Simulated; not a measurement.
These are the eigenvalues of the occupied orbitals of an atom or ion with whole-number occupations (hartree). Calculated with a radial shooting solver on a logarithmic mesh with Libxc functionals: scalar-relativistic Kohn-Sham, LDA (Slater exchange, Perdew-Wang correlation), spin-polarised, spherical densities, finite nucleus; Fermi nuclear charge, rms radius of each element as measured or else 0.836 A^(1/3) + 0.57 fm.

orbital  eigenvalue
1s up     -7979.150
1s down   -7979.148
2s up     -1662.772
2s down   -1662.771
2p up     -1206.209
2p down   -1206.208
3s up     -451.1020
3s down   -451.1010
3p up     -330.1014
3p down   -330.1004
3d up     -263.4435
3d down   -263.4425
4s up     -132.3533
4s down   -132.3520
4p up     -93.28360
4p down   -93.28227
4d up     -67.99853
4d down   -67.99714
4f up     -45.41053
4f down   -45.40920
5s up     -36.44171
5s down   -36.43942
5p up     -23.23798
5p down   -23.23562
5d up     -13.85208
5d down   -13.84924
6s up      -7.83143
6s down    -7.82567
5f up      -5.39471
5f down    -5.39106
6p up      -4.03879
6p down    -4.03170
6d up      -1.39337
6d down    -1.37539
7s up      -1.14888
7s down    -1.10218
7p up      -0.43111
7d up      -0.05238

Which element is it, and in what charge state? The configuration may be excited. Open shells, if any, are filled with parallel spins first.

Answer. Z = 117, tennessine, charge 0: Ts in [Rn] 5f14 6d10 7s2 7p3 7d2. The list shows which subshells hold electrons but not how many an open one holds; the 1s level, -7979.1 hartree, gives Z - s = 126.3 by -(Z - s)^2/2, which with screening and relativity narrows Z to a few neighbours, and the depths of the outer levels then fix element, charge and occupations together.

The calculation behind this needed 0.36 s (wall time) on one thread (processor not recorded).
